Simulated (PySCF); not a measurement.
**Working with the constants of AcF**

RHF-CCSD(T) constants of AcF, singlet, about 0.1 electrons in the 5f shell (Mulliken) (basis Ac ANO-RCC-VDZP, F ANO-RCC-VDZP; spin-free X2C with a Gaussian nucleus; PySCF 2.14; masses 227.0277 and 18.9984 u):

- ωe: 512.8 cm⁻¹
- ωexe: 1.74 cm⁻¹
- Be: 0.20814 cm⁻¹
- αe: 0.00105 cm⁻¹
- D (centrifugal): 1.37e-07 cm⁻¹
- De to Ac (6d1 7s2) + F: 6.86 eV

(1) Give the vibrational terms G(v) and spacings up to v = 6.

(2) How well does the Morse estimate ωe²/(4ωexe) reproduce De, and what is D0?

Correlated steps freeze 35 core orbitals. Correlated levels converge slowly with the basis: in double zeta they bind strong bonds too weakly, by up to about 1 eV, and carry superposition errors of some tenths. These are scalar-relativistic numbers at best; spin–orbit coupling would shift them, the dissociation energy most. Where the molecule has an RHF reference, its open-shell atoms are computed with UHF.

## Answers

(1) G(v) = ωe(v+½) − ωexe(v+½)².

```
v  G(v) (cm⁻¹)  G(v) − G(v−1)  Bv (cm⁻¹)
0        256.0                    0.2076
1        765.3          509.3     0.2066
2       1271.1          505.8     0.2055
3       1773.5          502.4     0.2045
4       2272.4          498.9     0.2034
5       2767.8          495.4     0.2024
6       3259.7          491.9     0.2013
```

(2) It gives 4.68 eV, 68 % of the computed De. D0 = De − G(0) = 6.86 − 0.03 = 6.83 eV.
